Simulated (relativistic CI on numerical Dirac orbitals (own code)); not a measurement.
# Slater and spin-orbit integrals, Ra41+

Method of calculation: Dirac-Coulomb-Breit CI, KLI orbitals optimised for each configuration, QED by a radiative potential, unscaled Slater integrals (own radial code, finite nucleus).

Slater integrals F^k, G^k are unscaled and averaged over j, outside the closed core [Ar] 3d10; ζ comes from projecting the Hamiltonian with its Breit term on Σ l·s of the shell.

- 4s2 4p6 4d10 4f: ζ(4f) = 26715 cm⁻¹; <r>(4f) = 0.3199, <r^2>(4f) = 0.1163 (bohr units).
- 4s2 4p6 4d9 4f2: ζ(4d) = 134340, F^2(4f,4f) = 331780, F^4(4f,4f) = 217540, F^6(4f,4f) = 159510, F^2(4d,4f) = 293650, F^4(4d,4f) = 190760, G^1(4d,4f) = 297910, G^3(4d,4f) = 206520, G^5(4d,4f) = 152060, ζ(4f) = 26509 cm⁻¹; <r>(4d) = 0.3433, <r^2>(4d) = 0.1349, <r>(4f) = 0.3204, <r^2>(4f) = 0.1166 (bohr units).
- 4s2 4p5 4d10 4f2: ζ(4p) = 1.1337e+06, F^2(4f,4f) = 331730, F^4(4f,4f) = 217500, F^6(4f,4f) = 159480, F^2(4p,4f) = 298730, G^2(4p,4f) = 235970, G^4(4p,4f) = 173420, ζ(4f) = 26427 cm⁻¹; <r>(4p) = 0.3398, <r^2>(4p) = 0.1311, <r>(4f) = 0.3204, <r^2>(4f) = 0.1166 (bohr units).

Averages of the first 10 configurations, taken without configuration mixing, which lowers the lowest level and can move excited configurations by several eV; other configurations of the list can lie among them:

```tsv
Configuration	Parity	States	Average energy above the lowest level (eV)
4s2 4p6 4d10 4f	odd	14	7.4
4s2 4p6 4d9 4f2	even	910	307.1
4s2 4p6 4d10 5s	even	2	370.0
4s2 4p5 4d10 4f2	odd	546	646.2
4s2 4p6 4d10 5p	odd	6	491.7
4s 4p6 4d10 4f2	even	182	938.7
4s2 4p4 4d10 4f3	odd	5460	1285.9
4s2 4p6 4d10 5d	even	10	633.8
4s2 4p6 4d9 4f 5s	odd	280	666.1
4s2 4p6 4d8 4f2 5s	even	8190	965.4
```

Timing: the run behind this took 1.6 s of wall time on one thread (processor not recorded).
